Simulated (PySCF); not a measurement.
The scaffold ethynyl-X carries different groups X. Isolated molecules, 0 K electronic values unless said otherwise. One relaxed conformer stands for each flexible species; it need not be the lowest. Strings in code marks are SMILES.

The HOMO–LUMO gap from two functionals at the same geometries (B3LYP-D3(BJ)/def2-TZVP), both in PySCF: PBE-D3(BJ)/def2-TZVP and ωB97X-D3(BJ)/def2-TZVP. 

| species | PBE-D3(BJ)/def2-TZVP (eV) |
|---|---|
| X = methoxy (`C#COC`) | 5.92 |
| X = amino (`C#CN`) | 5.24 |
| X = silyl (`C#C[SiH3]`) | 6.07 |
| X = methylthio (`C#CSC`) | 4.20 |
| X = vinyl | 4.22 |
| X = hydroxymethyl (`OCC#C`) | 5.80 |

### Question
What does ωB97X-D3(BJ)/def2-TZVP give for each?

### Answer

- X = methoxy (`C#COC`): 12.53
- X = amino (`C#CN`): 11.62
- X = silyl (`C#C[SiH3]`): 12.83
- X = methylthio (`C#CSC`): 10.75
- X = vinyl: 10.63
- X = hydroxymethyl (`OCC#C`): 12.83
Over these rows, drawn at random from the members with no instability flagged (it was tested for open shells, ions and some series alone), PBE minus ωB97X-D3(BJ): mean -6.63 eV, from -7.03 eV to -6.39 eV.
